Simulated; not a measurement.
Gas-phase electronic energies from the program, PBE0-D4/def2-TZVP geometries. CBS: MP2 limit from def2 TZ/QZ plus the TZ coupled-cluster correction, frozen cores. This one scheme is used for every species. Functionals use def2-TZVPP. B3LYP here is the variant with VWN-RPA as its local correlation; programs differ in this. Open shells (•) are unrestricted, without spin–orbit coupling. One conformer a species, not always the lowest.

`C=C[SiH2]O[SiH3]` → `C=C[SiH2][O]`• + `[SiH3]`•  (homolysis of the O–Si bond)

| level | ΔE (kcal/mol) | difference from CCSD(T)/CBS |
| --- | --- | --- |
| B97M-V | 125.9 | -8.3 |
| B3LYP-D4 | 126.0 | -8.2 |
| r2SCANh-D4 | 123.7 | -10.5 |
| r2SCAN0-D4 | 124.1 | -10.1 |
| B2PLYP | 128.4 | -5.8 |
| PBE-QIDH | 130.6 | -3.6 |
| revPBE | 113.8 | -20.4 |
| CAM-B3LYP | 127.1 | -7.1 |
| HF/def2-SVP | 99.8 | -34.4 |
| MP2/def2-TZVPP | 139.3 | 5.1 |
| CCSD(T)/CBS | 134.2 | 0 |

Largest T1 diagnostic among the species: 0.018.

Leaving LDA and LC-ωPBE aside and taking each functional with its dispersion term where it has one, the values, not all of them listed here, spread over 12.1 kcal/mol, from revPBE-D4 to ωB97M-V. LDA lies +17.4 kcal/mol from PBE without D4, its usual overbinding. At CCSD(T), def2-SVP lies −10.8 kcal/mol from the extrapolated value and def2-TZVPP −4.3 kcal/mol: correlation converges slowly with the basis, and small sets miss more of it in the bonded molecule than in its fragments.

CCSD(T)/CBS has its own doubt, a few kJ/mol and more with outer-core shells, so smaller differences from it don't rank the levels.

Wall times of runs on species here (4 to 13 atoms): revPBE-D4/def2-TZVPP single point (3 runs), 0.56 to 4.3 s each; B3LYP-D4/def2-TZVPP single point (3 runs), 0.65 to 11 s each; B97M-V/def2-TZVPP single point (3 runs), 2 to 26 s each; CCSD(T)/def2-TZVPP single point (3 runs), 2.5 s to 4.2 min each. They ran on 2 to 4 threads of AMD EPYC 7R13 or Arm Neoverse V1 (where recorded). Some hosts were shared, so the times are rough. The program was a development build.
